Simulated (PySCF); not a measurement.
## Worked example: dipole moment from atomic charges

B(H)(Cl)2(NH3) (BCl2H4N), SMILES ClBCl.N (of its parts, which are bonded in the computed structure), neutral, multiplicity 1. Atoms are numbered in the order given.

```xyz
8

B     -0.5491     0.2109     0.0000
H     -1.7466     0.3748     0.0000
Cl     0.0795    -0.5677     1.5552
Cl     0.0795    -0.5677    -1.5552
N      0.1314     1.6917     0.0000
H      1.1525     1.5957     0.0000
H     -0.1415     2.2171     0.8359
H     -0.1415     2.2171    -0.8359
```

The structure is a stationary point at B3LYP-D3(BJ)/def2-SVP.

Charges (e) from HF/def2-TZVP (PySCF):

```json
[
 {"atom": "B1", "Mulliken": "0.160", "ESP fit": "0.273"},
 {"atom": "H2", "Mulliken": "-0.027", "ESP fit": "-0.062"},
 {"atom": "Cl3", "Mulliken": "-0.303", "ESP fit": "-0.273"},
 {"atom": "Cl4", "Mulliken": "-0.303", "ESP fit": "-0.273"},
 {"atom": "N5", "Mulliken": "-0.422", "ESP fit": "-1.070"},
 {"atom": "H6", "Mulliken": "0.302", "ESP fit": "0.463"},
 {"atom": "H7", "Mulliken": "0.297", "ESP fit": "0.471"},
 {"atom": "H8", "Mulliken": "0.297", "ESP fit": "0.471"}
]
```

The dipole moment of the full density is 6.50 D.

**Question.** What dipole moment does each set of point charges give, and which comes closer to that of the density?

**Answer.** 
μ = Σ q r, and 1 e Å = 4.8032 D.
Mulliken: Σ q r = (0.120, 1.453, 0.000) e Å, |μ| = 7.00 D.
ESP fit: Σ q r = (0.175, 1.362, 0.000) e Å, |μ| = 6.59 D.
ESP fit comes closer in size. Point charges leave out the atoms' own dipoles (lone pairs, polarised bonds); fits to the potential absorb them, partitions of the density don't.
